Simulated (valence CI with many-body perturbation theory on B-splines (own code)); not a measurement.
# E1 line list for Ra57+

Method: relativistic CI+MBPT: three valence electrons over a frozen Dirac-Fock core [Ar] 3d10, a basis of 11 s, 11 p, 9 d, 7 f, 5 g, 2 h, 1 i functions for each j, with the one-electron correlation potential Σ1 (screened to all orders), the two-electron term Σ2, the three-electron term Σ3, Breit, model QED; selected single and double excitations, second order for the rest (own B-spline code, finite nucleus).

The last digits are not significant, and no measured levels were compared; by estimate large intervals hold to a few tenths of a per cent, small ones and those within an open d or f shell to about a per cent.

Lines 201 to 250 of 281 in falling wavelength, among levels below 1058.6 eV, chosen from the strongest by gf and those to the six lowest levels. Wavelengths and rates use the calculated energies. Electric multipoles are in the length gauge, E1 and E2 with the static RPA response of the core. Weak lines are less certain than strong ones. Lines between different terms over intervals too small for the method are left out, as are lines whose strength nearly cancels. The highest levels of a list are the least certain.

Levels are named by their leading jj configuration (3d3/2^4 stands for four electrons in 3d with j = 3/2), which in mixed levels can hold well under half, so a name can repeat and another be missing. Letters in brackets count levels of one name in rising energy.

| λ vac (Å) | Upper | Lower | A (s⁻¹) | log gf | Branch % |
| --- | --- | --- | --- | --- | --- |
| 26.96 | (4p1/2 4p3/2 4d3/2) J=5/2 [b] | (4p1/2^2 4p3/2) J=3/2 | 3.00e+12 | 0.29 | 55.2 |
| 26.94 | (4p1/2 4p3/2 4d3/2) J=1/2 [b] | (4p1/2^2 4p3/2) J=3/2 | 3.58e+12 | -0.11 | 70.3 |
| 26.88 | (4s^2 4d3/2) J=3/2 | (4s^2 4p1/2) J=1/2 | 4.26e+12 | 0.27 | 99.6 |
| 26.86 | (4s 4p3/2 4d3/2) J=3/2 [a] | (4s 4p1/2 4p3/2) J=3/2 [a] | 2.60e+12 | 0.05 | 78.7 |
| 26.85 | (4s 4p3/2 4d3/2) J=1/2 [a] | (4s 4p1/2 4p3/2) J=3/2 [a] | 2.86e+12 | -0.21 | 95.8 |
| 26.85 | (4s 4p3/2 4d3/2) J=1/2 [b] | (4s 4p1/2 4p3/2) J=1/2 | 3.17e+12 | -0.16 | 48.5 |
| 26.83 | (4s 4p3/2 4d3/2) J=5/2 [a] | (4s 4p1/2 4p3/2) J=3/2 [a] | 1.42e+12 | -0.04 | 37.8 |
| 26.81 | (4s 4p1/2 4d3/2) J=3/2 [b] | (4s 4p1/2^2) J=1/2 | 4.65e+12 | 0.30 | 98.5 |
| 26.71 | (4s 4p3/2 4d3/2) J=5/2 [b] | (4s 4p1/2 4p3/2) J=3/2 [b] | 2.50e+12 | 0.20 | 36.9 |
| 26.71 | (4s 4p3/2 4d3/2) J=1/2 [b] | (4s 4p1/2 4p3/2) J=3/2 [b] | 2.14e+11 | -1.34 | 3.3 |
| 26.52 | (4s 4d3/2^2) J=5/2 | (4s 4p1/2 4d3/2) J=5/2 | 3.02e+12 | 0.28 | 42.2 |
| 26.39 | (4s 4d3/2^2) J=3/2 | (4s 4p1/2 4d3/2) J=3/2 [a] | 2.57e+12 | 0.03 | 45.1 |
| 26.34 | (4s 4p3/2 4d3/2) J=3/2 [b] | (4s 4p1/2 4p3/2) J=5/2 | 8.53e+09 | -2.45 | 0.2 |
| 26.24 | (4p1/2 4p3/2 4d5/2) J=3/2 [b] | (4s 4p1/2 4d3/2) J=3/2 [a] | 4.82e+11 | -0.70 | 15.7 |
| 26.04 | (4p1/2^2 4d3/2) J=3/2 | (4s^2 4p3/2) J=3/2 | 2.22e+08 | -4.05 | 0.1 |
| 25.87 | (4s 4p3/2 4d3/2) J=5/2 [b] | (4s 4p1/2 4p3/2) J=5/2 | 7.60e+10 | -1.34 | 1.1 |
| 25.73 | (4s 4p3/2 4d3/2) J=3/2 [b] | (4s 4p1/2 4p3/2) J=3/2 [a] | 2.42e+10 | -2.02 | 0.4 |
| 25.42 | (4s 4p3/2 4d5/2) J=5/2 [a] | (4s 4p1/2 4p3/2) J=3/2 [b] | 1.71e+10 | -2.00 | 1.6 |
| 25.28 | (4s 4p3/2 4d3/2) J=5/2 [b] | (4s 4p1/2 4p3/2) J=3/2 [a] | 2.60e+09 | -2.83 | 0.0 |
| 25.28 | (4s 4p3/2 4d3/2) J=1/2 [b] | (4s 4p1/2 4p3/2) J=3/2 [a] | 3.26e+07 | -5.20 | 0.0 |
| 25.01 | (4s 4p3/2 4d5/2) J=3/2 [a] | (4s 4p1/2 4p3/2) J=3/2 [b] | 1.09e+11 | -1.39 | 9.6 |
| 24.66 | (4s 4p3/2 4d5/2) J=5/2 [a] | (4s 4p1/2 4p3/2) J=5/2 | 3.57e+10 | -1.71 | 3.4 |
| 24.31 | (4s 4p3/2 4d5/2) J=7/2 [a] | (4s 4p1/2 4p3/2) J=5/2 | 1.85e+11 | -0.88 | 16.5 |
| 24.28 | (4s 4p3/2 4d5/2) J=1/2 | (4s 4p1/2 4p3/2) J=3/2 [b] | 8.18e+10 | -1.84 | 7.3 |
| 24.27 | (4s 4p3/2 4d5/2) J=3/2 [a] | (4s 4p1/2 4p3/2) J=5/2 | 7.82e+08 | -3.56 | 0.1 |
| 24.19 | (4s 4p1/2 4d5/2) J=3/2 | (4s 4p1/2^2) J=1/2 | 2.59e+11 | -1.04 | 25.5 |
| 24.12 | (4s 4p3/2 4d5/2) J=5/2 [a] | (4s 4p1/2 4p3/2) J=3/2 [a] | 4.44e+08 | -3.63 | 0.0 |
| 24.05 | (4s 4p3/2 4d5/2) J=3/2 [b] | (4s 4p1/2 4p3/2) J=3/2 [b] | 1.25e+08 | -4.36 | 0.0 |
| 23.85 | (4s 4p3/2 4d5/2) J=5/2 [b] | (4s 4p1/2 4p3/2) J=3/2 [b] | 2.02e+10 | -1.99 | 0.5 |
| 23.82 | (4s 4p3/2 4d5/2) J=7/2 [b] | (4s 4p1/2 4p3/2) J=5/2 | 1.96e+09 | -2.88 | 0.1 |
| 23.75 | (4s 4p3/2 4d5/2) J=3/2 [a] | (4s 4p1/2 4p3/2) J=3/2 [a] | 2.70e+10 | -2.04 | 2.4 |
| 23.36 | (4s 4p3/2 4d5/2) J=3/2 [b] | (4s 4p1/2 4p3/2) J=5/2 | 1.76e+10 | -2.24 | 0.5 |
| 23.18 | (4s 4p3/2 4d5/2) J=5/2 [b] | (4s 4p1/2 4p3/2) J=5/2 | 2.92e+10 | -1.85 | 0.8 |
| 23.14 | (4p1/2^2 4d5/2) J=5/2 | (4s^2 4p3/2) J=3/2 | 3.27e+07 | -4.80 | 0.0 |
| 23.09 | (4s 4p3/2 4d5/2) J=1/2 | (4s 4p1/2 4p3/2) J=3/2 [a] | 4.04e+09 | -3.19 | 0.4 |
| 22.88 | (4s 4p3/2 4d5/2) J=3/2 [b] | (4s 4p1/2 4p3/2) J=3/2 [a] | 6.18e+09 | -2.71 | 0.2 |
| 22.70 | (4s 4p3/2 4d5/2) J=5/2 [b] | (4s 4p1/2 4p3/2) J=3/2 [a] | 2.34e+10 | -1.96 | 0.6 |
| 20.68 | (4s 4p1/2 4f5/2) J=5/2 [a] | (4s^2 4p3/2) J=3/2 | 6.82e+07 | -4.58 | 0.0 |
| 20.31 | (4p1/2^2 4f5/2) J=5/2 | (4s 4p1/2 4p3/2) J=3/2 [b] | 1.20e+09 | -3.35 | 0.2 |
| 20.21 | (4s 4p1/2 4f5/2) J=5/2 [b] | (4s^2 4p3/2) J=3/2 | 6.72e+08 | -3.61 | 0.1 |
| 20.18 | (4s 4p1/2 4f5/2) J=3/2 | (4s^2 4p3/2) J=3/2 | 1.66e+09 | -3.39 | 0.3 |
| 19.82 | (4p1/2^2 4f5/2) J=5/2 | (4s 4p1/2 4p3/2) J=5/2 | 6.83e+08 | -3.62 | 0.1 |
| 19.65 | (4s 4p1/2 4f7/2) J=5/2 | (4s^2 4p3/2) J=3/2 | 3.14e+08 | -3.96 | 0.1 |
| 19.53 | (4p1/2 4p3/2^2) J=3/2 | (4s 4p1/2^2) J=1/2 | 1.89e+09 | -3.36 | 0.0 |
| 19.47 | (4p1/2^2 4f5/2) J=5/2 | (4s 4p1/2 4p3/2) J=3/2 [a] | 3.88e+07 | -4.88 | 0.0 |
| 19.39 | (4p3/2^3) J=3/2 | (4s 4p1/2 4p3/2) J=3/2 [b] | 3.45e+08 | -4.11 | 0.0 |
| 19.30 | (4s 4p3/2^2) J=1/2 | (4s^2 4p1/2) J=1/2 | 7.85e+09 | -3.06 | 0.4 |
| 19.28 | (4p1/2^2 4f7/2) J=7/2 | (4s 4p1/2 4p3/2) J=5/2 | 5.14e+08 | -3.64 | 0.1 |
| 19.18 | (4p1/2 4p3/2^2) J=1/2 | (4s 4p1/2^2) J=1/2 | 6.75e+09 | -3.13 | 0.2 |
| 19.18 | (4s 4p3/2^2) J=3/2 | (4s^2 4p1/2) J=1/2 | 4.14e+07 | -5.04 | 0.0 |

Timing: the run behind this took 1.7 min of wall time on one thread of Arm Neoverse V2. The host was shared with other jobs, which can slow a run.
